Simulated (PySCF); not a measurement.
Excitations are Tamm–Dancoff values on a coarser integration grid. The basis has no diffuse functions, so Rydberg states are missing or too high.

Cartesian coordinates (Å):
```xyz
12

B      0.1227     1.6168     0.3762
Sb     1.5828    -0.1189    -0.0048
B     -0.1224    -1.6111    -0.3997
Sb    -1.5830     0.1144     0.0243
H      0.1758     2.4473    -0.4993
H      0.1624     2.0142     1.5153
H      2.6417    -0.5029     1.2561
H      2.7055     0.0952    -1.2504
H     -0.1585    -1.9547    -1.5570
H     -0.1789    -2.4812     0.4351
H     -2.6634    -0.1116     1.3051
H     -2.6847     0.4924    -1.2010
```
Charge 0, spin multiplicity 1.

Q: Estimate the total energy, HOMO, S1–T1 gap (TDA), S1 oscillator strength, dipole moment, vertical ionisation energy (Delta-SCF), HOMO–LUMO gap and T1 excitation (TDA) that PySCF with PBE-D3(BJ)/def2-TZVP // CAM-B3LYP-D3(BJ)/def2-SVP returns for this input.

A: 
The total energy is -534.8741 Ha and the HOMO comes out as -6.15 eV. The S1–T1 gap (TDA) comes out as 0.52 eV, the S1 oscillator strength is 0.000 and the dipole moment is 0.04 D. The vertical ionisation energy (Delta-SCF) comes out as 8.64 eV, the HOMO–LUMO gap is 4.71 eV and the T1 excitation (TDA) is 4.41 eV.
